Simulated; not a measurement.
Ba2+, configuration [Kr] 4d9 5s2 5p6 4f1 (not the ground configuration).

Calculated with a radial shooting solver on a logarithmic mesh with Libxc functionals: scalar-relativistic Kohn-Sham, SCAN, spin-unpolarised, spherical densities, finite nucleus; meta-GGA in the generalised Kohn-Sham scheme; Fermi nuclear charge, rms radius 4.8378 fm.

Energy parts (hartree):
| part | energy |
|---|---|
| total | -8132.7216 |
| kinetic | 8585.5041 |
| electron-nucleus | -19643.5900 |
| Hartree | 3123.2297 |
| exchange-correlation | -197.8654 |

Orbitals (lengths in bohr, moments of r in powers of bohr; r(90%) holds 90 % of the orbital's charge):
| orbital | occ. | eigenvalue (hartree) | <1/r> | <r^2> | r(90%) |
|---|---|---|---|---|---|
| 1s | 2 | -1372.231 | 60.69 | 0.0008887 | 0.0461 |
| 2s | 2 | -218.2415 | 13.98 | 0.01419 | 0.170 |
| 2p | 6 | -195.6383 | 13.28 | 0.01129 | 0.157 |
| 3s | 2 | -46.89031 | 5.061 | 0.09692 | 0.427 |
| 3p | 6 | -39.58539 | 4.794 | 0.09713 | 0.434 |
| 3d | 10 | -29.01349 | 4.537 | 0.08377 | 0.417 |
| 4s | 2 | -9.78176 | 2.084 | 0.5095 | 0.965 |
| 4p | 6 | -7.40385 | 1.924 | 0.5775 | 1.04 |
| 4d | 9 | -3.94402 | 1.665 | 0.7333 | 1.20 |
| 5s | 2 | -1.76768 | 0.8106 | 2.955 | 2.33 |
| 5p | 6 | -1.18439 | 0.6966 | 3.927 | 2.71 |
| 4f | 1 | -0.42731 | 1.040 | 2.360 | 2.35 |

The highest occupied level is 4f at -11.628 eV. The electron density at the nucleus is 3.342e+05 e/bohr^3 (large components only). Summed over all electrons, <r^2> = 44.62 bohr^2, which gives a Langevin (diamagnetic) susceptibility term of -35.3 x 10^-6 cm^3/mol. The density falls to 0.001 e/bohr^3 at r = 3.73 bohr.

Empty levels of this run are not shown, since the potential may be unsettled where no density lies.

Run time: the run behind this needed 0.19 s of wall time on one thread (processor not recorded).
